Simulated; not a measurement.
`[OH][GeH]([Cl])[CH2]Cl` and `[OH][GeH2][CH2]Cl` differ in one atom or group.

PBE0-D4/def2-TZVP geometries, multiplicity 1. Each molecule was computed in one conformer, which needn't be the lowest.

Scalar relativity is left out up to krypton.

```csv
property,`[OH][GeH]([Cl])[CH2]Cl`
HOMO–LUMO gap (PBE0/def2-TZVPP) / eV,8.07
LUMO energy (B3LYP/def2-TZVPP) / eV,-0.47
HOMO–LUMO gap (B3LYP/def2-TZVPP) / eV,7.54
HOMO energy (PBE/def2-TZVPP) / eV,-6.91
HOMO–LUMO gap (PBE/def2-TZVPP) / eV,5.72
size of the dipole moment (B3LYP/def2-TZVPP) / D,1.35
```

Problem. Give the same properties after the change, and the shifts. (Best estimate.)

Solution. Computed: 
```json
{"property": "HOMO–LUMO gap (PBE0/def2-TZVPP) / eV", "`[OH][GeH2][CH2]Cl`": "8.07", "shift": "0.00"}
{"property": "LUMO energy (B3LYP/def2-TZVPP) / eV", "`[OH][GeH2][CH2]Cl`": "-0.24", "shift": "0.23"}
{"property": "HOMO–LUMO gap (B3LYP/def2-TZVPP) / eV", "`[OH][GeH2][CH2]Cl`": "7.57", "shift": "0.03"}
{"property": "HOMO energy (PBE/def2-TZVPP) / eV", "`[OH][GeH2][CH2]Cl`": "-6.64", "shift": "0.27"}
{"property": "HOMO–LUMO gap (PBE/def2-TZVPP) / eV", "`[OH][GeH2][CH2]Cl`": "5.70", "shift": "-0.02"}
{"property": "size of the dipole moment (B3LYP/def2-TZVPP) / D", "`[OH][GeH2][CH2]Cl`": "1.66", "shift": "0.31"}
```

Dipoles are sizes alone; their direction can turn.

B3LYP here is the variant with VWN-RPA as its local correlation; programs differ in this.

Positive LUMOs are unbound, so they and the gaps depend on the basis.

Wall times of runs on species here (9 atoms): PBE0-D4/def2-TZVPP single point (2 runs), 2.8 to 5 s each; PBE0-D4/def2-TZVP relaxation (2 runs), 50 to 61 s each; PBE0-D4/def2-TZVP vibrational analysis, 2 min. They ran on 4 threads of Arm Neoverse V1 (where recorded). Some hosts were shared, and the program was a development build.
